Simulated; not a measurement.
Compare A (`C=[N][AlH][SiH3]`) with its isomer B (`[SiH3][CH]1[NH][AlH]1`).

Program: an electronic-structure code. Geometries: PBE0-D4/def2-TZVP. ΔE: electronic, gas phase. CBS: MP2 limit from def2 TZ/QZ plus the TZ coupled-cluster correction, frozen cores. Functionals use def2-TZVPP. One conformer a species, not always the lowest.

(1) Which is lower in electronic energy at CCSD(T)/CBS, and by how much? (An estimate is asked.)

(2) Give E(B) − E(A) in kJ/mol with HF/def2-TZVPP, CCSD(T)/def2-SVP, ωB97M-V, PBE0-D4, MP2/def2-TZVPP, B2PLYP, r2SCAN-D4. (An estimate is asked.)

(3) Does the order hold for the free energy at 298.15 K (harmonic terms from PBE0-D4)? (Best estimate.)

Largest T1 diagnostic: 0.015.

## Answers

(1) The calculation gave: A, by 85.2 kJ/mol.

(2) The calculation gave: HF/def2-TZVPP 127.5, CCSD(T)/def2-SVP 111.0, ωB97M-V 80.4, PBE0-D4 86.5, MP2/def2-TZVPP 74.1, B2PLYP 96.5, r2SCAN-D4 88.5. None reverses the order clearly.

(3) The program gave: Yes: G(B) − G(A) = +95.5 kJ/mol, for one conformer each. Modes under 60 cm⁻¹, often nearly free rotors, make the harmonic entropy too high.

From BLYP to BHLYP (50 % exact exchange), in def2-TZVPP and without D4, E(B) − E(A) moves by −10.3 kJ/mol. Leaving LDA and LC-ωPBE aside and taking each functional with its dispersion term where it has one, the values, not all of them listed here, spread over 27.8 kJ/mol, from PBE-QIDH to BLYP-D4. LDA lies −28.4 kJ/mol from PBE without D4.

Wall-clock times of runs on species here (10 atoms): BLYP-D4/def2-TZVPP single point (2 runs), 2.2 to 2.5 s each; PBE0-D4/def2-TZVPP single point (2 runs), 2.9 to 3.1 s each; wB97M-V/def2-TZVPP single point (2 runs), 11 to 12 s each; PBE0-D4/def2-TZVP relaxation (2 runs), 27 s to 3.9 min each. They ran on 2 threads of Intel Xeon 6975P-C or Intel Xeon at 2.6 GHz. The hosts were shared, and the program was a development build.
